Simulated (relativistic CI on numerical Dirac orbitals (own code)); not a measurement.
## One change at a time: Bk⁶⁹⁺

Base calculation: Dirac-Coulomb-Breit CI, separate exchange-only KLI orbitals for each configuration, model QED (radiative potential, 1s self-energy scaled to tabulated hydrogen-like ionisation energies), unscaled Slater integrals.

Configurations in the expansion (outside the closed core [Ne]): 3s²3p⁶3d¹⁰, 3s²3p⁶3d⁹4s, 3s²3p⁶3d⁹4p, 3s²3p⁶3d⁹4d, 3s²3p⁵3d¹⁰4s, 3s²3p⁶3d⁹4f, 3s²3p⁵3d¹⁰4p, 3s²3p⁶3d⁸4s², 3s²3p⁶3d⁸4s4p, 3s²3p⁵3d¹⁰4d, 3s²3p⁶3d⁹5s, 3s²3p⁶3d⁸4s4d, 3s²3p⁶3d⁸4p², 3s²3p⁵3d¹⁰4f, 3s3p⁶3d¹⁰4s, 3s²3p⁵3d⁹4s². Levels of other configurations are missing.

Variants: (1) valence Slater integrals scaled by 0.9. Shifts of the energy above 3s²3p⁶3d¹⁰ ¹S0, in eV, for the lowest level and the first level of each name with at least 55 % of one term (blank where a level changes its place among those of its configuration and J or its character, or is not in the variant):

```tsv
Level	Base	Δ(1)
3s²3p⁶3d¹⁰ ¹S0	0.00	0.00
3s²3p⁶3d⁹4s ³D3	3020.04	+0.18
3s²3p⁶3d⁹4s ¹D2	3023.02	-0.10
3s²3p⁶3d⁹4s ³D1	3262.88	+0.15
3s²3p⁶3d⁹4s ³D2	3264.54	-0.06
3s²3p⁶3d⁹4p ³F°2	3422.05	+0.28
3s²3p⁶3d⁹4p ³F°4	3616.68	+0.31
3s²3p⁶3d⁹4p ¹P°1	3620.79	+0.08
3s²3p⁶3d⁹4p ³D°3	3624.41	-0.44
3s²3p⁵3d¹⁰4s ³P°2	3823.20	+0.07
3s²3p⁵3d¹⁰4s ¹P°1	3828.28	-0.39
3s²3p⁶3d⁹4p ³P°0	3855.34	+0.78
3s²3p⁶3d⁹4d ¹P1	3925.26	+0.83
3s²3p⁶3d⁹4d ³G5	3927.69	+0.50
3s²3p⁶3d⁹4d ³D3	3934.01	-0.04
3s²3p⁶3d⁹4d ³F4	3936.74	-0.35
3s²3p⁶3d⁹4d ³P0	3973.18	-2.45
3s²3p⁶3d⁹4d ³G3	4083.47	+0.38
3s²3p⁶3d⁹4d ³F2	4092.78	-0.51
3s²3p⁶3d⁹4d ¹S0	4138.72	-5.76
3s²3p⁶3d⁹4f ³P°0	4148.51	+1.76
3s²3p⁶3d⁹4f ³P°1	4154.04	+1.22
```

At this charge energies of transitions that change n are usually good to better than 1 %, and those within a shell (Δn = 0) to a few per cent.

Ionisation energy from the two ground configurations alone: base 8496.02 eV. The NIST ASD value (theoretical) is 8500 eV.

LS names give the leading component of a level, which can be under half, so a name can repeat, a term be missing and a line seem to break the LS rules.

Cost: two timed runs behind this took 1.5 s of wall time each, on one thread (processor not recorded).
